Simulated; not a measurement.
Two members of one family (Series AlCl2X), computed with an electronic-structure code in the gas phase. Binding counts from free atoms in the multiplicity of their measured ground term, without zero-point energy. A dash marks a value that wasn't run or was left out as unsound. The structures are stationary points that may keep the symmetry of their start. Remarks come from the PBE and PBE0 runs and from stability tests at other levels; not every state was tested. HOMO above LUMO (over both spins in singlets and doublets, within one spin in higher multiplets; at PBE or PBE0), or a gap under 0.15 eV within one spin, warns that the state may not be the lowest or that an electron is smeared out.

First: AlCl2Me (singlet, charge 0, PBE0-D4/def2-SVP geometry).

Cartesian coordinates in Å:
```
Al 0.896 -0.095 0.315
Cl 2.164 -1.604 -0.410
Cl 1.730 1.212 1.729
C -0.924 0.089 -0.304
H -0.942 0.675 -1.238
H -1.552 0.614 0.432
H -1.373 -0.892 -0.524
```

| level | HOMO (eV) | LUMO (eV) | gap (eV) | vertical IE (eV) | vertical triplet (eV) | binding per atom (eV) |
| --- | --- | --- | --- | --- | --- | --- |
| PBE-D4/def2-SVP | -7.42 | -1.54 | 5.89 | – | – | 3.67 |
| PBE-D4/def2-TZVP | -7.56 | -1.69 | 5.87 | – | 5.70 | 3.65 |
| revPBE-D4/def2-TZVP | -7.50 | -1.56 | 5.94 | – | – | 3.57 |
| r2SCAN-D4/def2-TZVP | -7.87 | -1.35 | 6.53 | 10.68 | 5.90 | 3.66 |
| PBE0-D4/def2-TZVP | -8.88 | -0.91 | 7.98 | 10.91 | 6.14 | 3.63 |

Remarks: gap within one spin near zero at PBE or PBE0 (+1 doublet), HOMO above LUMO (+1 doublet), gap within one spin near zero at PBE or PBE0 (triplet).

Second: AlCl2(SiH3) (singlet, charge 0, PBE0-D4/def2-SVP geometry).

Cartesian coordinates in Å:
```
Al 0.922 -0.512 0.747
Cl 2.267 0.691 1.821
Cl 1.134 -2.588 0.984
Si -0.802 0.449 -0.671
H -1.142 -0.484 -1.788
H -0.344 1.754 -1.236
H -2.036 0.689 0.143
```

**Question.** Estimate the same table for the second.

**Answer.** 
```tsv
level	HOMO (eV)	LUMO (eV)	gap (eV)	vertical IE (eV)	vertical triplet (eV)	binding per atom (eV)
PBE-D4/def2-SVP	-7.14	-2.47	4.67	–	–	3.03
PBE-D4/def2-TZVP	-7.21	-2.63	4.59	9.94	4.16	3.03
revPBE-D4/def2-TZVP	-7.17	-2.53	4.63	–	–	2.97
r2SCAN-D4/def2-TZVP	-7.48	-2.44	5.05	10.11	4.17	3.08
PBE0-D4/def2-TZVP	-8.35	-1.90	6.45	10.26	4.34	3.02
```

Wall time of the runs with 7 atoms in the input: PBE-D4/def2-SVP single point (2 runs), 0.45 to 0.6 s each; revPBE-D4/def2-TZVP single point (2 runs), 0.85 to 1.3 s each; PBE-D4/def2-TZVP single point (5 runs), 0.85 to 4.3 s each; PBE0-D4/def2-TZVP single point (6 runs), 1.6 to 3.8 s each; PBE0-D4/def2-SVP relaxation (2 runs), 3.5 to 4.6 s each; r2SCAN-D4/def2-TZVP single point (6 runs), 1.9 to 9.5 s each. They ran on 4 threads of Arm Neoverse V2. Launch command: `dft run in.yaml --threads 4 --pin off --events-out ev --progress --plain --max-ram 3916MiB`. Each time covers all that its run computed. The hosts were shared, so the times are rough. The program was a development build.
